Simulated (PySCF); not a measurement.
Isomers of C6H8S. Computed with PySCF, TDDFT PBE0/def2-SVPD, vertical, gas phase, core orbitals frozen in the response. Geometries: GFN2-xTB; one conformer of each isolated species. Triplets are in the Tamm–Dancoff approximation.

A. `S(C)C1=CC=CC1`
B. `CC1=C(C)SC=C1`
C. `C=CCC(C=C)=S`

Lowest singlet levels (six at most, fewer where fewer were computed) with oscillator strengths:

1. 5.55 eV (f 0.051); 5.59 eV (f 0.049); 5.86 eV (f 0.072); 5.99 eV (f 0.002); 6.08 eV (f 0.013); 6.61 eV (f 0.004); T1 3.70 eV
2. 4.29 eV (f 0.186); 4.87 eV (f 0.000); 5.27 eV (f 0.009); 5.68 eV (f 0.004); 6.17 eV (f 0.005); 6.23 eV (f 0.011); T1 2.73 eV
3. 2.10 eV (f 0.000); 4.05 eV (f 0.009); 4.77 eV (f 0.409); 5.49 eV (f 0.010); 5.76 eV (f 0.009); 5.86 eV (f 0.028); T1 1.63 eV

Question: Which spectrum belongs to which structure?

Answer: 1 = B, 2 = A, 3 = C.
- A: S1 at 4.29 eV, HOMO→LUMO (98%); Löwdin shares by element: HOMO carbon 48% or more, sulfur 31% (atoms not listed hold the other 21%); LUMO carbon 68% or more (atoms not listed hold the other 32%); HOMO -5.58 and LUMO -0.57 eV.
- B: S1 at 5.55 eV, HOMO→LUMO (48%), HOMO→LUMO+1 (42%); Löwdin shares by element: HOMO carbon 77% or more (atoms not listed hold the other 23%); LUMO carbon 55% or more, sulfur 22% (atoms not listed hold the other 23%); HOMO -6.40 and LUMO -0.15 eV.
- C: S1 at 2.10 eV, HOMO→LUMO (99%); Löwdin shares by element: HOMO sulfur 76%, carbon 16% or more; LUMO carbon 53% or more, sulfur 35%; HOMO -6.45 and LUMO -2.76 eV.

Run times: 3 timed runs behind this (TDDFT PBE0/def2-SVPD; inputs of 15 atoms) took 31 to 47 s of wall time each, on one thread of various Arm Neoverse and Intel Xeon processors. The hosts were shared, so the times are rough.
